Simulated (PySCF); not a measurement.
CH3IOSi (SMILES CO[Si]I), singlet, geometry from GFN2-xTB (all electrons, no relativity), with bond 7-4 at 2.4 times its length.

The PySCF input:
```python
from pyscf import gto, scf, mcscf
import numpy

mol = gto.Mole()
mol.atom = '''
    Si    0.130577   -1.116556    1.195392
    I     0.559948    0.796504   -0.369234
    O    -1.282550   -1.692213    0.715679
    C    -2.271820   -1.467100   -0.238283
    H    -2.008935   -0.628347   -0.889588
    H    -2.392813   -2.368172   -0.842985
    H    -4.528833   -0.936718    0.983467
'''
mol.basis = 'sto-3g'
mol.charge = 0
mol.spin = 0
mol.verbose = 3
mol.build()

mf = scf.RHF(mol)
mf.kernel()
mc = mcscf.CASSCF(mf, 7, 6)
mc.fix_spin_(ss=0.0)
mc.kernel()
occ = numpy.linalg.eigvalsh(mc.fcisolver.make_rdm1(mc.ci, mc.ncas, mc.nelecas))[::-1]
ss = mc.fcisolver.spin_square(mc.ci, mc.ncas, mc.nelecas)[0]
print('natural occupations', occ.round(4), ' <S^2>', round(ss, 4))
```

Problem. Give the SCF-reference Mulliken (on the basis functions themselves) charges in atom order at the level PySCF with CASSCF(6,7)/STO-3G.

Solution. Si1 0.68, I2 -0.36, O3 -0.43, C4 0.03, H5 0.07, H6 0.07, H7 -0.07

Problem. Estimate the SCF-reference HOMO energy that CASSCF(6,7)/STO-3G returns for this input.

Solution. -5.42 eV

Problem. Estimate the SCF-reference HOMO-LUMO gap that CASSCF(6,7)/STO-3G returns for this input.

Solution. 7.56 eV

Problem. Give the total energy at the level CASSCF(6,7)/STO-3G.

Solution. -7249.202036 Ha

Problem. What natural occupations of the active orbitals does CASSCF(6,7)/STO-3G give?

Solution. 1.97, 1.97, 1.30, 0.70, 0.03, 0.02, 0.00

Problem. What is the computed number of basis functions (CASSCF(6,7)/STO-3G)?

Solution. 49
